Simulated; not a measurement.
Results of a calculation; reference values are marked as such.
Lu+, 70 electrons, occupied as [Kr] 4d10 4f14 5s2 5p5 6s2 5d1 (not the ground configuration). Level of theory: scalar-relativistic Kohn-Sham, r2SCAN, spin-unpolarised, spherical densities, finite nucleus; meta-GGA in the generalised Kohn-Sham scheme; Fermi nuclear charge, rms radius 5.37 fm (a radial shooting solver on a logarithmic mesh with Libxc functionals).

Normalised radial functions P(r) = r R(r), r in bohr:

r,5s,4f,5d
0.002862,0.1172,0.0000,0.0001
0.003879,0.1391,0.0000,0.0001
0.005299,0.1599,0.0000,0.0003
0.007239,0.1734,0.0000,0.0007
0.00989,0.1713,0.0001,0.0017
0.01351,0.1422,0.0002,0.0038
0.01831,0.0773,0.0006,0.0083
0.02502,-0.0303,0.0017,0.0176
0.03417,-0.1615,0.0050,0.0356
0.04669,-0.2622,0.0141,0.0669
0.06378,-0.2462,0.0372,0.1135
0.08644,-0.0584,0.0893,0.1657
0.1181,0.2431,0.1994,0.1971
0.1613,0.3954,0.3947,0.1567
0.2204,0.1356,0.6759,0.0103
0.2987,-0.3764,0.9722,-0.1881
0.4081,-0.5668,1.1767,-0.3026
0.5575,-0.0401,1.1664,-0.1896
0.7616,0.7550,0.9582,0.1258
1.041,1.0982,0.6663,0.4763
1.41,0.8465,0.4002,0.6836
1.927,0.3886,0.1979,0.6914
2.632,0.1029,0.0783,0.5452
3.596,0.0152,0.0241,0.3365
4.912,0.0011,0.0051,0.1479
6.657,0.0000,0.0007,0.0423
9.095,0.0000,0.0000,0.0065
12.43,0.0000,0.0000,0.0005

5s: eigenvalue -74.528 eV, 4 radial nodes at r = 0.0231, 0.0921, 0.240, 0.566 bohr, <r> = 1.16 bohr, 90 % of the charge inside 1.68 bohr. 4f: eigenvalue -21.972 eV, 0 radial nodes, <r> = 0.712 bohr, 90 % of the charge inside 1.22 bohr. 5d: eigenvalue -10.397 eV, 2 radial nodes at r = 0.224, 0.682 bohr, <r> = 2.22 bohr, 90 % of the charge inside 3.51 bohr.

Run time: the run behind this needed 0.19 s (wall time) on one thread (processor not recorded).
